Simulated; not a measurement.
The curium ion Cm49+, configuration [Kr] 4d10 4f1 (the NIST ground configuration).

Calculated with a radial shooting solver on a logarithmic mesh with Libxc functionals: scalar-relativistic Kohn-Sham, r2SCAN, spin-polarised, spherical densities, finite nucleus; open shells are filled with parallel spins first (spin-orbit coupling, left out, can overturn this in heavy ions); meta-GGA in the generalised Kohn-Sham scheme; Fermi nuclear charge, rms radius 5.8153 fm.

Energy parts (hartree):
part                       energy
total                 -29591.3365
kinetic                35716.2507
electron-nucleus      -71347.1180
Hartree                 6452.7897
exchange-correlation    -413.2589

Orbitals (lengths in bohr, moments of r in powers of bohr; r(max) is where P^2 peaks):
| orbital | occ. | eigenvalue (hartree) | r(max) |
|---|---|---|---|
| 1s down | 1 | -4820.386 | 0.007508 |
| 1s up | 1 | -4820.386 | 0.007508 |
| 2s up | 1 | -987.0611 | 0.04518 |
| 2s down | 1 | -987.0596 | 0.04518 |
| 2p up | 3 | -823.1276 | 0.03909 |
| 2p down | 3 | -823.1254 | 0.03909 |
| 3s up | 1 | -315.7251 | 0.1279 |
| 3s down | 1 | -315.6275 | 0.1278 |
| 3p up | 3 | -270.2993 | 0.1315 |
| 3p down | 3 | -270.1942 | 0.1315 |
| 3d up | 5 | -233.8528 | 0.1078 |
| 3d down | 5 | -233.7713 | 0.1077 |
| 4s up | 1 | -137.1072 | 0.2761 |
| 4s down | 1 | -136.9792 | 0.2761 |
| 4p up | 3 | -121.0165 | 0.2931 |
| 4p down | 3 | -120.9008 | 0.2932 |
| 4d up | 5 | -106.5587 | 0.2901 |
| 4d down | 5 | -106.4386 | 0.2902 |
| 4f up | 1 | -93.36411 | 0.2399 |
| 4f down | 0 | -93.21170 | 0.2400 |

The highest occupied level is 4f up at -2540.6 eV. Spin moment in Bohr magnetons: 1. The electron density at the nucleus is 9.636e+06 e/bohr^3 (large components only). The density falls to 0.001 e/bohr^3 at r = 0.87 bohr. For comparison, the ionisation energy in NIST's Atomic Spectra Database is 2580 eV (theoretical). In exact Kohn-Sham theory the highest level is minus the ionisation energy, but local and semilocal functionals leave it too shallow, through self-interaction and a potential that decays too fast; potentials with the right tail come closer. The spin density at the nucleus is -21.34 e/bohr^3 (1s 0.04, 2s -5.82, 3s -89.44, 4s 73.88).

Timing: the calculation behind this took 0.18 s (wall time) on one thread (processor not recorded).
